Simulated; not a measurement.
An input meant for the cluster Rb2F2⁺ (charge 1, doublet; atoms displaced at random, 0.03 Å in each coordinate).

```yaml
crystal:
  periodic: [false, false, false]
  atoms:
    - {symbol: Rb, position_ang: [-2.128519, -0.104536, -1.373893]}
    - {symbol: Rb, position_ang: [2.038533, 0.080259, 1.300243]}
    - {symbol: F, position_ang: [-0.227086, -0.889904, 0.315805]}
    - {symbol: F, position_ang: [0.182891, 0.905680, -0.330996]}
basis:
  gaussian: {orbitals: def2-SVPD, final_grid: {core_spheres: 1, valence_spheres: 1, degree: 1}}
total_charge: 1
magnetization: {spin_polarized: true, initial_magnetization: 1}
hamiltonian: {xc: {name: wB97M-V}}
scf: {omitted_lower_state_checks: [starts]}
output: {forces: true}
```

```sh
$ dft run in.yaml --threads 4 --pin off --events-out ev --progress --plain --max-ram 3916MiB
```

Shortened log:

```
Functional definition: wB97M-V
956 factors; integrals over basis functions are off by at most 3.8e-4 eV
386 factors; integrals over basis functions are off by at most 3.9e-5 eV
mean field evaluation 1: about -6701.2827 eV, gradient 8.0e1 eV
mean field evaluation 2: about -6339.6720 eV, gradient 2.3e2 eV
mean field evaluation 4: about -6733.4634 eV, gradient 5.0e0 eV
mean field evaluation 8: about -6722.2556 eV, gradient 2.7e1 eV
mean field evaluation 16: about -6724.6707 eV, gradient 4.0e-3 eV
mean field -6724.67070216 eV, -247.1270901588 hartree, gradient 2.9e-5 eV, S^2 0.759595; 0 other end points of the search recorded, 0 dependent functions left out
reference -6724.67088844 eV, -247.1270970045 hartree; 18, 17 occupied and 82, 83 virtual orbitals, 956 factors
Total energy: -6724.67088844 eV, -247.1270970045 hartree
Atom 0 at    -2.128519    -0.104536    -1.373893 Å, force     0.670355     0.357509     0.306774 eV/Å
Atom 1 at     2.038533     0.080259     1.300243 Å, force    -0.683334    -0.483191    -0.161681 eV/Å
Atom 2 at    -0.227086    -0.889904     0.315805 Å, force     5.534706    20.313854    -6.769066 eV/Å
Atom 3 at     0.182891     0.905680    -0.330996 Å, force    -5.521727   -20.188172     6.623973 eV/Å
Dipole moment:    -0.028078    -0.009582    -0.033714 e Å
Checks for a lower state left out: starts
```

In this input the integration grid is far too coarse. The calculation finished and met its thresholds. The result belongs to that input, not to the species as meant.

In the def2 sets Rb takes a core potential; there is no spin–orbit coupling.

Cost: the run behind this (4 atoms in its input) took 12 s of wall time on 4 threads of Arm Neoverse V2. The host was shared, so the time is rough. The program was a development build.
